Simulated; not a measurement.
Reaction (ligand exchange at a Ga–N bond): `[NH2][Ga]([SH])[Cl]` + CH₃NH₂ → `C[NH][Ga]([SH])[Cl]` + NH₃

Gas-phase electronic energies from the program, PBE0-D4/def2-TZVP geometries. CBS: MP2 limit from def2 TZ/QZ plus the TZ coupled-cluster correction, frozen cores. This one scheme is used for every species. DFT in def2-TZVPP. B3LYP here is the variant with VWN-RPA as its local correlation; programs differ in this. HSE06 is defined as in plane-wave codes. For Ga outer-core shells are correlated without core-valence functions, which leaves a few kJ/mol of doubt a bond. Scalar relativity is left out up to krypton. One conformer a species, not always the lowest.

`[NH2][Ga]([SH])[Cl]`:

Z-matrix (Å, degrees):
```
N
Ga 1 1.799
H 1 1.005 2 121.9
H 1 1.005 2 123.5 3 164.5
S 2 2.186 1 123.4 3 -173.7
Cl 2 2.141 1 117.5 3 8.2
H 5 1.343 2 92.5 1 -178.6
```

CH₃NH₂:

```xyz
7

C    -0.563    0.075   -0.020
N     0.881    0.205    0.083
H    -0.932   -0.945   -0.203
H    -0.927    0.710   -0.831
H    -1.026    0.437    0.900
H     1.329   -0.115   -0.765
H     1.237   -0.368    0.836
```

`C[NH][Ga]([SH])[Cl]`:

Z-matrix (Å, degrees):
```
C
N 1 1.443
H 1 1.096 2 112.2
H 1 1.093 2 110.3 3 119.1
H 1 1.096 2 112.2 3 -121.8
Ga 2 1.801 1 128.4 3 -119.6
H 2 1.007 1 114.3 3 60.7
Cl 6 2.138 2 116.8 1 -180.0
S 6 2.187 2 125.6 1 0.1
H 9 1.344 6 93.5 2 -0.2
```

NH₃:

Cartesian coordinates in Å:
```
N -0.045 -0.132 0.245
H 0.534 0.691 0.361
H 0.422 -0.731 -0.425
H -0.911 0.172 -0.182
```

```csv
level,ΔE (kJ/mol),difference from CCSD(T)/CBS
LDA (SPW92),-2.1,0.2
PBE-D4,-2.3,0.0
revPBE-D4,-3.2,-0.9
BLYP-D4,-3.9,-1.6
r2SCAN-D4,-0.3,2.0
B97M-V,-1.0,1.3
PBE0-D4,-0.4,1.9
B3LYP-D4,-2.0,0.3
r2SCANh-D4,0.2,2.5
r2SCAN0-D4,0.9,3.2
HSE06-D4,-0.4,1.9
BHLYP-D4,-0.1,2.2
CAM-B3LYP-D4,0.3,2.6
ωB97M-V,0.9,3.2
B2PLYP,0.9,3.2
PBE-QIDH,0.8,3.1
PBE,1.1,3.4
BLYP,2.5,4.8
r2SCAN,0.8,3.1
PBE0,2.8,5.1
B3LYP,3.4,5.7
r2SCANh,1.5,3.8
r2SCAN0,2.3,4.6
HSE06,2.7,5.0
CAM-B3LYP,3.7,6.0
LC-ωPBE,4.4,6.7
RPA@PBE/def2-TZVPP,-2.8,-0.5
HF/def2-SVP,7.1,9.4
MP2/def2-SVP,-1.5,0.8
CCSD/def2-SVP,-0.1,2.2
MP2/def2-TZVPP,-3.2,-0.9
SCS-MP2/def2-TZVPP,-1.4,0.9
CCSD/def2-TZVPP,-0.5,1.8
CCSD(T)/def2-TZVPP,-2.4,-0.1
HF/def2-QZVPP,8.1,10.4
MP2/def2-QZVPP,-3.2,-0.9
SCS-MP2/def2-QZVPP,-1.3,1.0
HF/CBS(def2),8.1,10.4
MP2/CBS(def2),-3.2,-0.9
CCSD/CBS(def2),-0.5,1.8
CCSD(T)/CBS,-2.3,0
```

Largest T1 diagnostic among the species: 0.012.

The D4 term adds −5.3 kJ/mol with B3LYP and −3.2 kJ/mol with PBE0; it sums over pairs of atoms, weighted by their polarisabilities, and B3LYP, whose exchange is more repulsive, gets the larger term. Leaving LDA and LC-ωPBE aside and taking each functional with its dispersion term where it has one, the values, not all of them listed here, spread over 5.3 kJ/mol, from BLYP-D4 to ωB97X-V. LDA lies −3.2 kJ/mol from PBE without D4.

CCSD(T)/CBS has its own doubt, a few kJ/mol and more with outer-core shells, so smaller differences from it don't rank the levels.

Wall times of runs on species here (4 to 10 atoms): revPBE-D4/def2-TZVPP single point (4 runs), 0.56 to 9.5 s each on 2 to 4 threads; BHLYP-D4/def2-TZVPP single point (4 runs), 0.97 to 12 s each on 2 to 4 threads; B3LYP-D4/def2-TZVPP single point (4 runs), 0.83 to 23 s each on 2 to 4 threads; r2SCAN-D4/def2-TZVPP single point (4 runs), 1.4 to 15 s each on 2 to 4 threads; CCSD(T)/def2-QZVPP single point, 10 s on 2 threads; PBE0-D4/def2-TZVP vibrational analysis (4 runs), 7.5 s to 6.8 min each on 2 to 4 threads. They ran on AMD EPYC 7R13 or Intel Xeon at 2.5 GHz (where recorded). Some hosts were shared, and the program was a development build.
